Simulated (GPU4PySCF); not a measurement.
Mo(Cp)2(Cl)2 (C10H10Cl2Mo), SMILES [Mo+2]([Cl])[Cl].c1c[cH-]cc1.c1ccc[cH-]1 (of its parts, which are bonded in the computed structure), neutral, multiplicity 1.

Geometry optimised at B3LYP-D3(BJ)/def2-TZVP. The multiplicity is an assumed one; no other spin state was optimised. The isomer is the one that the SMILES or the coordinates give; other isomers of the formula were not compared. The def2 effective core potentials stand for the cores of Mo; spin–orbit coupling is left out.

Two levels are set side by side: PBE/def2-TZVPD (GPU4PySCF) and M06-2X/def2-TZVPD (GPU4PySCF). Same geometry, gas phase. Differences are taken from unrounded values.

| quantity | M06-2X | PBE | PBE minus M06-2X |
|---|---|---|---|
| orbital gap (eV) | 6.25 | 1.84 | -4.42 |
| highest occupied level (eV) | -6.97 | -4.35 | 2.62 |
| lowest empty level (eV) | -0.72 | -2.52 | -1.80 |
| dipole moment (D) | 7.35 | 6.47 | -0.88 |
| mean polarisability (bohr³) | 167.3 | 174.7 | 7.4 |

PBE's occupied levels lie high since its potential decays too fast outside the molecule; exact exchange lowers them and widens the gap. Loosely held outer electrons make PBE densities more polarisable. Differences between two approximate levels are no errors against the true value.
